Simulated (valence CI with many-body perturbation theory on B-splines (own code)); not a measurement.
## Ladder of approximations for Fm LXI

Computed by configuration interaction combined with many-body perturbation theory (CI+MBPT): four valence electrons over a frozen Dirac-Fock core [Kr], a basis of 9 s, 9 p, 10 d, 8 f, 5 g, 3 h, 1 i functions for each j, with the one-electron correlation potential Σ1, the two-electron term Σ2, the three-electron term Σ3, Breit, model QED; selected CI, second order for the rest (own B-spline code, finite nucleus).

No measured spectrum was set against this ion. As an estimate, large intervals hold to a few tenths of a per cent, small ones and those within an open d or f shell to about a per cent. The list stops below the first excitations out of the core. Only levels of the ground parity were solved; by the run's estimate the other parity begins above the list, which can be wrong where configurations are misplaced.

Each rung adds one term. CI alone is the Dirac-Coulomb CI over the frozen core; QED comes last and gives the full result, which names the levels. Energies are above (4d3/2^4) J=0 on the same rung, in cm⁻¹.

Levels are named by their leading jj configuration (3d3/2^4 stands for four electrons in 3d with j = 3/2), which in mixed levels can hold well under half, so a name can repeat and another be missing. Letters in brackets count levels of one name in rising energy.

| Level | CI alone |
| --- | --- |
| (4d3/2^3 4d5/2) J=1 | 682156 |
| (4d3/2^3 4d5/2) J=4 | 750914 |
| (4d3/2^3 4d5/2) J=2 | 765711 |
| (4d3/2^3 4d5/2) J=3 | 781108 |
| (4d3/2^2 4d5/2^2) J=2 [a] | 1405200 |
| (4d3/2^2 4d5/2^2) J=0 | 1407210 |
| (4d3/2^2 4d5/2^2) J=4 [a] | 1430600 |
| (4d3/2^2 4d5/2^2) J=3 [a] | 1436670 |
| (4d3/2^2 4d5/2^2) J=5 | 1461400 |
| (4d3/2^2 4d5/2^2) J=6 | 1482370 |
| (4d3/2^2 4d5/2^2) J=1 | 1480740 |
| (4d3/2^2 4d5/2^2) J=3 [b] | 1494430 |
| (4d3/2^2 4d5/2^2) J=4 [b] | 1506030 |
| (4d3/2^2 4d5/2^2) J=2 [b] | 1509310 |
| (4d3/2^2 4d5/2^2) J=2 [c] | 1566000 |
| (4d3/2^2 4d5/2^2) J=4 [c] | 1596160 |

**Question.** What do these energies become with core correlation, Breit and QED?

**Answer.** (4d3/2^3 4d5/2) J=1 676182 (-5974); (4d3/2^3 4d5/2) J=4 737064 (-13851); (4d3/2^3 4d5/2) J=2 754907 (-10804); (4d3/2^3 4d5/2) J=3 768536 (-12572); (4d3/2^2 4d5/2^2) J=2 [a] 1391730 (-13469); (4d3/2^2 4d5/2^2) J=0 1395210 (-12005); (4d3/2^2 4d5/2^2) J=4 [a] 1412440 (-18159); (4d3/2^2 4d5/2^2) J=3 [a] 1419510 (-17164); (4d3/2^2 4d5/2^2) J=5 1438690 (-22709); (4d3/2^2 4d5/2^2) J=6 1455930 (-26436); (4d3/2^2 4d5/2^2) J=1 1464080 (-16664); (4d3/2^2 4d5/2^2) J=3 [b] 1474420 (-20004); (4d3/2^2 4d5/2^2) J=4 [b] 1482900 (-23124); (4d3/2^2 4d5/2^2) J=2 [b] 1489910 (-19406); (4d3/2^2 4d5/2^2) J=2 [c] 1550030 (-15970); (4d3/2^2 4d5/2^2) J=4 [c] 1573900 (-22262).

**Question.** How does the ionisation energy move along the ladder, and which term matters most?

**Answer.** CI alone 3986.0, + Σ1 3989.2, + Σ2 3992.1, + Σ3 3992.1, + Breit 3988.0, + QED 3988.2 eV. The largest step is Breit, -4.1 eV. NIST lists 3986 ± 10 eV (theoretical).

The run behind this needed 1.9 min of wall time on one thread of Arm Neoverse V1. The host was shared with other jobs.
